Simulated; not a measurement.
The numbers below are computed, except where a source is named.
The polonium ion Po+, 83 electrons, occupied as [Hg] 6p3.

Code: a radial shooting solver on a logarithmic mesh with Libxc functionals. Model: scalar-relativistic Kohn-Sham, PBE, spin-unpolarised, spherical densities, finite nucleus; Fermi nuclear charge, rms radius 5.5628 fm.

Energy parts (eV):
total: -603687.42
kinetic: 686651.79
electron-nucleus: -1509649.00
Hartree: 230260.92
exchange-correlation: -10951.13

Orbitals (lengths in bohr, moments of r in powers of bohr; r(max) is where P^2 peaks; r(90%) holds 90 % of the orbital's charge):
| orbital | occ. | eigenvalue (eV) | <r^2> | <1/r> | r(max) | r(90%) |
|---|---|---|---|---|---|---|
| 1s | 2 | -93219.22 | 0.0003356 | 105.2 | 0.009481 | 0.0285 |
| 2s | 2 | -16833.13 | 0.005075 | 24.73 | 0.05526 | 0.102 |
| 2p | 6 | -14366.24 | 0.004359 | 21.54 | 0.04622 | 0.0974 |
| 3s | 2 | -4092.085 | 0.03258 | 9.161 | 0.1559 | 0.248 |
| 3p | 6 | -3389.366 | 0.03395 | 8.241 | 0.1565 | 0.256 |
| 3d | 10 | -2692.855 | 0.02815 | 7.718 | 0.1275 | 0.240 |
| 4s | 2 | -958.2497 | 0.1545 | 3.958 | 0.3496 | 0.530 |
| 4p | 6 | -727.9364 | 0.1775 | 3.546 | 0.3697 | 0.572 |
| 4d | 10 | -467.5632 | 0.1979 | 3.193 | 0.3748 | 0.616 |
| 4f | 14 | -181.7540 | 0.2190 | 2.814 | 0.3346 | 0.677 |
| 5s | 2 | -180.3283 | 0.7335 | 1.692 | 0.7532 | 1.15 |
| 5p | 6 | -114.7765 | 0.9543 | 1.454 | 0.8395 | 1.32 |
| 5d | 10 | -41.7777 | 1.582 | 1.119 | 0.9972 | 1.75 |
| 6s | 2 | -24.9610 | 4.571 | 0.6377 | 1.776 | 2.92 |
| 6p | 3 | -12.9728 | 7.818 | 0.4816 | 2.235 | 3.87 |

The highest occupied level is 6p at -12.973 eV. The electron density at the nucleus is 3.488e+06 e/bohr^3 (large components only). The density falls to 0.001 e/bohr^3 at r = 4.36 bohr.

The run behind this took 0.2 s of wall time on one thread of Arm Neoverse N1. The host was shared with other jobs, which can slow a run.
